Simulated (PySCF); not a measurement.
C4H8BBr.
Cartesian coordinates in Å at the PBE0-D3(BJ)/def2-SVP level; atoms count from 1:
```xyz
14
C4H8BBr angstrom
Br    -3.1283    1.0563    1.5897
B     -2.4083    0.3812   -0.0483
C     -0.8867    0.3962   -0.3437
C     -0.2206   -1.0106   -0.1306
C      1.0322   -0.2840    0.3899
C      0.1863    0.9843    0.5955
H     -3.2058   -0.1243   -0.7998
H     -0.7173    0.7019   -1.3910
H     -0.1232   -1.6579   -1.0148
H     -0.7183   -1.5870    0.6658
H      1.7745   -0.1500   -0.4125
H      1.5419   -0.7141    1.2652
H      0.6315    1.9483    0.3080
H     -0.1905    1.0735    1.6264
```

Linear response at CAM-B3LYP/def2-SVPD (PySCF, frozen core in the response, non-relativistic). The structure is a single PBE0-D3(BJ)/def2-SVP conformer in the gas phase; no vibrational or solvent corrections. Relativistic effects, spin–orbit coupling among them, are left out although an element past zinc is present.

Static isotropic polarisability: 80.53 au (11.93 Å³), principal values 68.4, 77.1, 96.1 au.

What is the polarisability at 1064 nm and at the sodium D line?

81.22 au at 1064 nm (+0.9 %), 82.87 au at 589.3 nm (+2.9 %). The rise at 589.3 nm is 3.37 times that at 1064 nm; a pure ω² law gives 3.26. The lowest singlet lies at 248 nm, shorter than both wavelengths.

What is the isotropic C6 coefficient between two such molecules, C6 = (3/π)∫α(iω)² dω?

2604 au (Eh·bohr⁶) by a ten-point quadrature over imaginary frequencies, which is 1560 eV·Å⁶ or 150 J·nm⁶/mol.

Which effective excitation energy ω̄ makes London's formula C6 = (3/4)α²ω̄ exact here?

ω̄ = 4·C6/(3α²) = 0.535 Eh = 14.6 eV. A one-pole form α(ω) = α/(1 − ω²/ω̄²) fitted to the 1064 nm value gives 12.6 eV. London's choice of the ionisation energy (10.10 eV, ΔSCF at the same level) gives C6 = 1800 au, 31 % too low.

The lowest 10 singlets have (eV, f): 5.01, 0.003; 6.23, 0.052; 6.49, 0.001; 6.63, 0.113; 7.13, 0.010; 7.33, 0.049; 7.43, 0.006; 7.87, 0.023; 8.13, 0.035; 8.27, 0.018. What share of the static polarisability do they carry in the sum over states α = Σ f/ω²?

4.76 au, 5.9 % of α; the largest term, 1.90 au, is that of the state at 6.63 eV. Their oscillator strengths add up to 0.31. Higher states carry the rest.

How many electrons N does the Slater–Kirkwood formula C6 = (3/4)·√N·α^(3/2) need to give this C6?

N = (4·C6/3)²/α³ = 23.1; the species has 72 electrons in all.

How anisotropic is the static polarisability, by Δα² = ½[(α1 − α2)² + (α2 − α3)² + (α3 − α1)²]?

Δα = 24.5 au, or 0.30 of the isotropic value.

What does −C6/R⁶ come to at R = 12 Å between centres?

-50 J/mol. This is the leading, orientation-averaged term; C8 and higher terms are left out.

What three-body coefficient follows from the one-pole estimate C9 = (3/4)·α·C6?

157000 au. This is an estimate from the two numbers above, not a computed integral.

Time and hardware: the TDDFT CAM-B3LYP/def2-SVPD run behind this (14 atoms in its input) took 4.3 min of wall time on one thread of Arm Neoverse V1, with a peak memory of 1.1 GiB. The host was shared, so the time is rough.
